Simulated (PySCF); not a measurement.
PySCF input (HF/def2-TZVPD):

```python
from pyscf import gto, scf, dft

mol = gto.M(
    atom='''
    Sn    0.00434563   -0.00040758    0.04862414
    H    -0.12919566   -1.28652501   -1.22463579
    H    -0.08808596    1.30690401   -1.20657105
    ''',
    basis='def2-tzvpd',
    ecp='def2-tzvp',
    charge=-1,
    spin=1,
    verbose=4,
)

mf = scf.UHF(mol).density_fit(auxbasis='def2-universal-jkfit')
mf.conv_tol = 1e-9
mf.max_cycle = 100
mf.max_memory = 1500
mf.kernel()
if not mf.converged:
    mf = mf.newton()
    mf.kernel(mf.make_rdm1())
for _ in range(2):
    mo, _, stable, _ = mf.stability(return_status=True)
    if stable:
        break
    mf.kernel(mf.make_rdm1(mo, mf.mo_occ))
mf.analyze()
```

End of the output:

```
Extra cycle  E= -214.501262157454  delta_E= -2.47e-11  |g|= 2.01e-06  |ddm|= 1.22e-05
converged SCF energy = -214.501262157454  <S^2> = 0.7702075  2S+1 = 2.0201064
uhf_internal: lowest eigs of H = [0.15791779 0.1579639  0.18117017]
<class 'pyscf.df.df_jk.DFUHF'> wavefunction is stable in the internal stability analysis
**** SCF Summaries ****
Total Energy =                        -214.501262157454448
Nuclear Repulsion Energy =              13.034701149426247
One-electron Energy =                 -408.877217022248828
Two-electron Energy =                  181.341253715368140
Two-electron Coulomb Energy =          199.293081931262407
DFT Exchange-Correlation Energy =      -17.951828215894267
HOMO-LUMO gap [eV] =                     7.021488531689867
**** MO energy ****
                             alpha | beta                alpha | beta
MO #1   energy= -5.61870015385598  | -5.61653788176641  occ= 1 | 1
MO #2   energy= -3.81030061578449  | -3.80597003317108  occ= 1 | 1
MO #3   energy= -3.8053451942373   | -3.80331677848202  occ= 1 | 1
MO #4   energy= -3.80213850269542  | -3.8023604422943   occ= 1 | 1
MO #5   energy= -1.0744703449026   | -1.07189337229608  occ= 1 | 1
MO #6   energy= -1.07260070405625  | -1.07024605039082  occ= 1 | 1
MO #7   energy= -1.07142614035621  | -1.06884856070434  occ= 1 | 1
MO #8   energy= -1.06916292036097  | -1.06567721391632  occ= 1 | 1
MO #9   energy= -1.06588720980509  | -1.06561391795099  occ= 1 | 1
MO #10  energy= -0.407547088127019 | -0.370068281935277 occ= 1 | 1
MO #11  energy= -0.196334866509307 | -0.198443783539334 occ= 1 | 1
MO #12  energy= -0.11515680370428  | -0.0999315637894265 occ= 1 | 1
MO #13  energy= -0.0467301437538676 | 0.211304802592826  occ= 1 | 0
MO #14  energy= 0.203919799570481  | 0.217034063807407  occ= 0 | 0
MO #15  energy= 0.242589786355748  | 0.245295726500937  occ= 0 | 0
MO #16  energy= 0.251868004014605  | 0.266356974814469  occ= 0 | 0
MO #17  energy= 0.261312397721434  | 0.271889689522012  occ= 0 | 0
MO #18  energy= 0.262842366139704  | 0.274065394895472  occ= 0 | 0
MO #19  energy= 0.265131078557995  | 0.275013326416061  occ= 0 | 0
MO #20  energy= 0.283449313928248  | 0.285450176359115  occ= 0 | 0
MO #21  energy= 0.292270761976766  | 0.295042408946568  occ= 0 | 0
MO #22  energy= 0.336949758681552  | 0.383055458416384  occ= 0 | 0
MO #23  energy= 0.377050866126261  | 0.390935720902303  occ= 0 | 0
MO #24  energy= 0.388737510105796  | 0.396185154220206  occ= 0 | 0
MO #25  energy= 0.474966434288657  | 0.477893869572084  occ= 0 | 0
MO #26  energy= 0.475240889140701  | 0.485995222680785  occ= 0 | 0
MO #27  energy= 0.487300167194817  | 0.50632419003521   occ= 0 | 0
MO #28  energy= 0.514208492411183  | 0.516316239667774  occ= 0 | 0
MO #29  energy= 0.531565321600526  | 0.537907568419876  occ= 0 | 0
MO #30  energy= 0.536225344890771  | 0.561665599810269  occ= 0 | 0
MO #31  energy= 0.591293557232902  | 0.624220867557596  occ= 0 | 0
MO #32  energy= 0.602965072678386  | 0.632593805858059  occ= 0 | 0
MO #33  energy= 0.620816098462948  | 0.633438709227109  occ= 0 | 0
MO #34  energy= 0.649716622022999  | 0.661311623642454  occ= 0 | 0
MO #35  energy= 0.708439832271579  | 0.71095959191356   occ= 0 | 0
MO #36  energy= 0.716856714190326  | 0.72629893656714   occ= 0 | 0
MO #37  energy= 0.805641695550417  | 0.810104630324885  occ= 0 | 0
MO #38  energy= 0.836639932912011  | 0.843981179636886  occ= 0 | 0
MO #39  energy= 1.10683981591916   | 1.13995575104375   occ= 0 | 0
MO #40  energy= 1.15684571404643   | 1.17617141533562   occ= 0 | 0
MO #41  energy= 1.18242509655326   | 1.20141136266821   occ= 0 | 0
MO #42  energy= 1.18638761874522   | 1.20580610675103   occ= 0 | 0
MO #43  energy= 1.1915914768377    | 1.21126931845954   occ= 0 | 0
MO #44  energy= 1.19504743682787   | 1.22201495604255   occ= 0 | 0
MO #45  energy= 1.24550353842543   | 1.24841949310713   occ= 0 | 0
MO #46  energy= 1.24923784459165   | 1.2515815612226    occ= 0 | 0
MO #47  energy= 1.41398851423466   | 1.42154511426644   occ= 0 | 0
MO #48  energy= 1.44947778037844   | 1.45733746267934   occ= 0 | 0
MO #49  energy= 1.65848248300316   | 1.66244605990582   occ= 0 | 0
MO #50  energy= 1.66139607859524   | 1.6780257309443    occ= 0 | 0
MO #51  energy= 1.66231151840567   | 1.68068421320234   occ= 0 | 0
MO #52  energy= 1.66853522489867   | 1.68654950852063   occ= 0 | 0
MO #53  energy= 1.6943360470055    | 1.69854643102925   occ= 0 | 0
MO #54  energy= 2.13102769563389   | 2.12764599668795   occ= 0 | 0
MO #55  energy= 2.17313701934289   | 2.1731441696815    occ= 0 | 0
MO #56  energy= 2.19591987436958   | 2.19611891278768   occ= 0 | 0
MO #57  energy= 2.26254073730359   | 2.26005833407075   occ= 0 | 0
MO #58  energy= 2.56864486082143   | 2.56771809912351   occ= 0 | 0
MO #59  energy= 2.74095461520163   | 2.73950595574494   occ= 0 | 0
MO #60  energy= 2.81334257601269   | 2.81671694735394   occ= 0 | 0
MO #61  energy= 2.84583833184297   | 2.8496063754637    occ= 0 | 0
MO #62  energy= 2.854998419271     | 2.85927849541052   occ= 0 | 0
MO #63  energy= 2.86549253900943   | 2.87096209021466   occ= 0 | 0
MO #64  energy= 2.89638738582727   | 2.89980228762556   occ= 0 | 0
MO #65  energy= 2.9230459628977    | 2.92341684271321   occ= 0 | 0
MO #66  energy= 3.02194524398884   | 3.02409000743076   occ= 0 | 0
MO #67  energy= 3.23271295205634   | 3.2311424177993    occ= 0 | 0
MO #68  energy= 3.29796955369083   | 3.29623744600126   occ= 0 | 0
MO #69  energy= 3.89039453294659   | 3.89492238050037   occ= 0 | 0
MO #70  energy= 37.0348221886495   | 37.0358623755678   occ= 0 | 0
MO #71  energy= 37.6198647795028   | 37.6235746982259   occ= 0 | 0
MO #72  energy= 37.7939725174211   | 37.7940408525054   occ= 0 | 0
MO #73  energy= 37.8109508142146   | 37.8107101812571   occ= 0 | 0
MO #74  energy= 114.270179812331   | 114.270271548234   occ= 0 | 0

To work with the spin densities directly, `use mulliken_meta_spin()` only printing them here.

WARN: Weak orthogonality for localized orbitals 3.081910772521317e-09

 ** Mulliken spin pop alpha/beta on meta-lowdin orthogonal AOs **
 ** Mulliken Spin Density (per AO)  **
spin_pop of  0 Sn 4s       -0.00007
spin_pop of  0 Sn 5s        0.03030
spin_pop of  0 Sn 6s        0.00569
spin_pop of  0 Sn 7s        0.00083
spin_pop of  0 Sn 8s       -0.00004
spin_pop of  0 Sn 9s       -0.00001
spin_pop of  0 Sn 10s        0.00001
spin_pop of  0 Sn 4px      -0.00001
spin_pop of  0 Sn 4py       0.00567
spin_pop of  0 Sn 4pz       0.00018
spin_pop of  0 Sn 5px      -0.00054
spin_pop of  0 Sn 5py       0.00027
spin_pop of  0 Sn 5pz       0.00001
spin_pop of  0 Sn 6px      -0.00073
spin_pop of  0 Sn 6py       0.78483
spin_pop of  0 Sn 6pz       0.01510
spin_pop of  0 Sn 7px      -0.00168
spin_pop of  0 Sn 7py       0.00674
spin_pop of  0 Sn 7pz      -0.00012
spin_pop of  0 Sn 8px      -0.00004
spin_pop of  0 Sn 8py       0.00087
spin_pop of  0 Sn 8pz       0.00006
spin_pop of  0 Sn 4dxy     -0.00101
[...]
```

The Sn labels in this meta-Löwdin listing should not be read literally: the molecule lies almost in the yz plane, and the unpaired electron occupies the out-of-plane Sn 5p orbital, along x. The printed HOMO-LUMO gap runs from the highest occupied alpha orbital to the lowest empty beta orbital; the lowest empty alpha orbital lies slightly lower.
